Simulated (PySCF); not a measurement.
The PySCF input:
```python
from pyscf import gto, scf, ci

mol = gto.M(
    atom='''
C    -2.12177017   -0.74063582    0.06048302
C    -1.19602178    0.01642064    0.05271653
C    -0.05529962    0.91626985    0.04172989
C     1.18509937    0.16455481   -0.04447433
C     2.19496141   -0.47208358   -0.11571418
H    -2.94155925   -1.39456719    0.06806760
H    -0.13240473    1.59160089   -0.81799083
H    -0.05510686    1.51531384    0.95948977
H     3.08725560   -1.01950293   -0.17801216
''',
    basis='cc-pvdz',
    verbose=4,
    max_memory=1800,
)

mf = scf.RHF(mol)
mf.kernel()

myci = ci.CISD(mf, frozen=5)
myci.kernel()
print('E(CISD) = %.10f' % myci.e_tot)
```

Q: What is the computed SCF-reference HOMO energy (CISD/cc-pVDZ run with PySCF)?

A: -10.43 eV

Q: Give the total energy at the level CISD/cc-pVDZ.

A: -192.0974 Eh
